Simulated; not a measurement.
Program: an electronic-structure code.

Input:

```yaml
crystal:
  periodic: [false, false, false]
  atoms:
    - { symbol: Al, position_ang: [-0.146877, -0.468092, 0.185876] }
    - { symbol: "N", position_ang: [-0.702067, 0.253753, 1.830506] }
    - { symbol: H, position_ang: [-1.606089, 0.154754, 2.261192] }
    - { symbol: H, position_ang: [-0.174254, 0.831064, 2.412551] }
    - { symbol: O, position_ang: [1.444715, -0.999707, -0.287877] }
    - { symbol: Si, position_ang: [2.497484, -1.364662, -1.543791] }
    - { symbol: H, position_ang: [1.74063, -1.879148, -2.850678] }
    - { symbol: H, position_ang: [3.200629, -0.003659, -1.939513] }
    - { symbol: H, position_ang: [3.540255, -2.389689, -1.213306] }
    - { symbol: O, position_ang: [-1.548176, -0.994009, -0.611337] }
    - { symbol: H, position_ang: [-1.803726, -1.283589, -1.459311] }
basis:
  gaussian: { orbitals: "6-31G" }
hamiltonian:
  xc: pbe0
  dispersion: d4
md:
  timestep: 3.0
  n_steps: 25
  ensemble: nve
  temperature: 400.0
  initial_velocities: maxwell_boltzmann
  seed: 80762
  temperature_schedule: [{ n_steps: 10, end_temperature: 100.0 }]
```

Run as:

```bash
$ dft run input.yaml --threads 1 --pin off --max-ram 2048MiB --backend cpu --events-out ev --progress --plain --runs-dir out
```

Problem. What happens when this is run?

Solution. The input was rejected before any iteration.

```
Error: invalid value for `md.temperature_schedule`: only applies to ensemble: nvt_langevin, nvt_nose_hoover or npt_langevin, whose set-point it moves — drop it or switch ensemble
```

The PBE0-D4/6-31G dynamics run behind this (11 atoms in its input) lasted 0.03 s of wall time on one thread of Arm Neoverse V1. The host was shared with other jobs. The program was a development build.
